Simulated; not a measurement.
Two members of one family (SiC nanocrystals, H-capped), computed with an electronic-structure code in the gas phase. Binding counts from free atoms in the multiplicity of their measured ground term, without zero-point energy. The structures are stationary points that may keep the symmetry of their start.

First: C9H28Si13, cut from zinc blende (singlet, charge 0, PBE-D4/def2-SVP geometry).

Cartesian coordinates in Å:
```
Si -2.7988 1.6283 -0.8536
Si -2.7683 -1.4646 -1.1829
Si -1.7253 2.9398 1.7656
Si -0.1276 3.2229 -0.8991
Si -0.0961 0.1274 -1.2106
Si 2.5724 1.7245 -1.2731
Si 0.9844 1.4267 1.3899
Si 2.6022 -1.3700 -1.6013
Si -1.6877 -0.1692 1.4347
Si -1.6669 -3.2776 1.1028
Si 1.0136 -1.6683 1.0605
Si -0.0683 -2.9631 -1.5569
Si 3.7019 -0.0720 1.0139
C -1.8567 3.1068 -0.1223
C -1.8465 0.0313 -0.4568
C -1.7976 -3.0454 -0.7765
C -0.7661 1.3426 2.1252
C 0.8373 1.6337 -0.5013
C 0.8667 -1.4754 -0.8322
C 3.5137 0.1255 -0.8657
C 1.9549 -0.1674 1.7483
C -0.7366 -1.7735 1.7935
H -4.1861 1.5485 -0.2673
H -2.9298 1.7830 -2.3486
H -2.8990 -1.3035 -2.6778
H -4.1562 -1.5366 -0.5968
H -3.0997 2.8780 2.3849
H -1.0033 4.1292 2.3491
H -0.2388 3.3886 -2.3950
H 0.6158 4.4154 -0.3495
H -0.2163 0.2860 -2.7078
H 2.4556 1.8927 -2.7671
H 3.3082 2.9203 -0.7220
H 1.7220 2.6130 1.9643
H 2.4863 -1.2241 -3.0990
H 3.3607 -2.6409 -1.3110
H -3.0675 -0.2457 2.0441
H -3.0419 -3.3717 1.7181
H -0.9222 -4.5493 1.4261
H 1.7747 -2.9346 1.3743
H -0.1784 -2.8143 -3.0542
H 0.6983 -4.2309 -1.2681
H 4.4516 1.1025 1.5925
H 4.4765 -1.3262 1.3355
H -2.4165 4.0375 -0.3667
H -2.3404 -3.9154 -1.2127
H -0.6762 1.2230 3.2294
H 4.5252 0.1843 -1.3283
H 2.0398 -0.2843 2.8532
H -0.6468 -1.8875 2.8983
```

| level | HOMO (eV) | LUMO (eV) | gap (eV) | binding per atom (eV) |
| --- | --- | --- | --- | --- |
| PBE-D4/def2-SVP | -6.52 | -1.56 | 4.96 | 4.03 |
| B3LYP-D4/6-31G | -7.26 | -0.45 | 6.80 | 3.67 |
| PBE0-D4/def2-SVP | -7.67 | -0.81 | 6.87 | 4.02 |

Second: C13H30Si13, cut from zinc blende (singlet, charge 0, PBE-D4/def2-SVP geometry).

Cartesian coordinates in Å:
```
Si -1.504 -0.676 -1.715
Si -0.452 2.172 -2.414
Si -3.292 1.818 -1.147
Si -2.026 0.233 1.225
Si -0.975 3.085 0.534
Si 1.323 -0.336 -2.982
Si 0.252 -3.194 -2.280
Si -0.254 -2.273 0.659
Si 2.577 -1.936 -0.602
Si 0.794 0.570 -0.036
Si 0.276 1.488 2.909
Si 2.055 -1.025 2.341
Si -0.792 -1.373 3.598
C -1.995 1.064 -2.308
C -0.214 -1.453 -2.876
C 0.817 1.389 -3.584
C -0.760 -0.545 0.034
C 0.271 2.291 -0.661
C -2.506 1.956 0.574
C -1.249 0.353 2.957
C -0.221 3.201 2.269
C 2.049 -0.223 -1.230
C 1.013 -3.018 -0.551
C 0.489 -2.103 2.403
C 3.307 -1.789 1.141
C 1.526 0.690 1.720
H -2.734 -1.555 -1.673
H -0.841 3.547 -2.907
H -4.524 0.946 -1.096
H -3.715 3.179 -1.644
H -3.259 -0.638 1.289
H -1.364 4.458 0.038
H 2.337 -0.945 -3.922
H -0.970 -4.078 -2.231
H 1.241 -3.828 -3.228
H -1.473 -3.163 0.718
H 3.589 -2.543 -1.546
H 0.879 1.597 4.291
H 2.654 -0.911 3.724
H -2.016 -2.254 3.661
H -0.219 -1.284 4.992
H -2.439 0.970 -3.325
H -0.668 -1.535 -3.891
H 0.390 1.317 -4.608
H 1.716 2.040 -3.649
H 1.182 2.932 -0.698
H -3.255 2.393 1.273
H -2.005 0.797 3.645
H -0.955 3.662 2.966
H 0.670 3.864 2.245
H 2.950 0.433 -1.263
H 1.289 -4.031 -0.180
H 0.767 -3.121 2.759
H 3.612 -2.793 1.506
H 4.225 -1.161 1.109
H 2.430 1.341 1.667
```

Problem. What does the change do? Estimate second minus first.

Solution. 
```
           level  Δ HOMO (eV)  Δ LUMO (eV)  Δ gap (eV)  Δ binding per atom (eV)
 PBE-D4/def2-SVP         0.38         0.49        0.11                     0.28
  B3LYP-D4/6-31G         0.38         0.54        0.17                     0.27
PBE0-D4/def2-SVP         0.38         0.50        0.12                     0.27
```

Wall-clock times with 50 to 56 atoms in the input: B3LYP-D4/6-31G single point (2 runs), 9.5 to 11 s each; PBE-D4/def2-SVP single point (3 runs), 12 to 27 s each; PBE-D4/def2-SVP relaxation (2 runs), 29 s each; PBE0-D4/def2-SVP single point (5 runs), 12 to 42 s each. They ran on one NVIDIA H100 GPU, with 2 threads of AMD EPYC 7R13. Launch command: `dft run in.yaml --threads 2 --pin off --events-out ev --progress --plain --max-ram 32768MiB --backend cuda --devices 0, --max-vram 18GiB`. Each time covers all that its run computed. The hosts and some GPUs were shared, and the program was a development build.
